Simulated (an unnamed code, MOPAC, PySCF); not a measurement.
Species: LiCl, net charge 0, singlet state. SMILES: [Cl][Li]
Geometry: optimised at B3LYP-D3(BJ)/def2-TZVP (unnamed code).

Wanted: vertical ionisation energy to the doublet, in eV. Conventions: six Cartesian d functions in 6-31G* and its kin unless marked 5d; open shells spin-unrestricted; no spin-orbit coupling; non-relativistic; each state is the SCF solution reached for its charge and spin. First-principles rows: single points at B3LYP-D3(BJ) geometries (unnamed code). Semi-empirical rows: differences of heats of formation at the shared geometry for vertical values.

```json
[
 {"species": "charge 1, doublet", "coefficient": "+1", "E at M06-2X/6-31G* (5d) (PySCF), Eh": "-467.38071", "E at PBE0/def2-TZVPD (unnamed code), Eh": "-467.27003", "heat of formation at PM3 (MOPAC), kcal/mol": "166.07"},
 {"species": "charge 0, singlet", "coefficient": "-1", "E at M06-2X/6-31G* (5d) (PySCF), Eh": "-467.75105", "E at PBE0/def2-TZVPD (unnamed code), Eh": "-467.63741", "heat of formation at PM3 (MOPAC), kcal/mol": "-46.65"}
]
```

 1 Eh = 27.2114 eV and 1 eV = 23.0605 kcal/mol.

### Question
Compute it at each level from the table.

### Answer

- M06-2X/6-31G* (5d): the sum of coefficient times E is 0.37034 Eh, or 10.077 eV. Result: 10.08 eV.
- PBE0/def2-TZVPD: the sum of coefficient times E is 0.36738 Eh, or 9.997 eV. Result: 10.00 eV.
- PM3: the sum of coefficient times heat of formation is 212.72 kcal/mol, or 9.22 eV.
